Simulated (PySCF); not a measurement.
Magnetisability: `C[C@@H](CF)C(C)(C)F`, C₆H₁₂F₂

Geometry:
```csv
atom,x (Å),y (Å),z (Å)
C1,-1.036,-1.404,0.170
C2,-0.739,-0.038,-0.444
C3,-1.716,1.005,0.103
F4,-2.984,0.732,-0.351
C5,0.723,0.418,-0.259
C6,1.699,-0.483,-1.009
C7,1.146,0.593,1.196
F8,0.815,1.682,-0.860
H9,-2.078,-1.655,-0.014
H10,-0.416,-2.179,-0.271
H11,-0.876,-1.394,1.246
H12,-0.919,-0.094,-1.524
H13,-1.465,2.009,-0.249
H14,-1.771,0.984,1.196
H15,1.772,-1.453,-0.527
H16,2.683,-0.020,-1.014
H17,1.377,-0.615,-2.039
H18,0.503,1.309,1.701
H19,2.166,0.970,1.228
H20,1.110,-0.357,1.717
```

Theory: GIAO B3LYP/pcSseg-1 magnetisability, rotational g tensor and spin-rotation constants, non-relativistic, gas phase in PySCF 2.14.0. Geometry: GFN2-xTB.

(1) How diamagnetic is it, and how anisotropic?

(2) Split it along the inertial axes a, b, c into diamagnetic and paramagnetic parts about the centre of mass, with the quadrupole moment.

(3) And the rotational g tensor?

Answers

(1) Isotropic -1369 × 10⁻³⁰ J/T², or -82.4 × 10⁻⁶ cm³/mol; principal values -1391, -1373, -1341 × 10⁻³⁰ J/T², anisotropy 44 × 10⁻³⁰ J/T² (root of half the summed squared differences of the principal values). The susceptibility is in cgs units.

(2) 
| axis | χ (10⁻⁶ cm³/mol) | diamagnetic (10⁻⁶ cm³/mol) | paramagnetic (10⁻⁶ cm³/mol) | summed x² of all electrons (Å²) | quadrupole Θ (D Å) |
| --- | --- | --- | --- | --- | --- |
| a | -82.5 | -543.5 | 461.1 | 179.2 | -5.37 |
| b | -82.5 | -975.4 | 892.9 | 77.4 | +0.69 |
| c | -82.3 | -1089.0 | 1006.7 | 50.7 | +4.68 |

Anisotropies 2χaa − χbb − χcc = -0.1 and 2χbb − χaa − χcc = -0.2 × 10⁻⁶ cm³/mol. Θ is traceless in Buckingham's convention.

(3) 
```csv
axis,rotational constant (GHz),g,nuclear part,electronic part
a,2.8878,-0.0078,0.6178,-0.6256
b,1.3543,-0.0059,0.5622,-0.5681
c,1.1883,-0.0066,0.5554,-0.5620
```
Asymmetric top; isotopes 12C, 19F, 1H; no vibrational averaging.

The PySCF run behind this (20 atoms in its input) took 79 s (wall time) on one thread of Arm Neoverse N1, with a peak memory of 0.87 GiB. The host was shared with other jobs, which can slow a run.
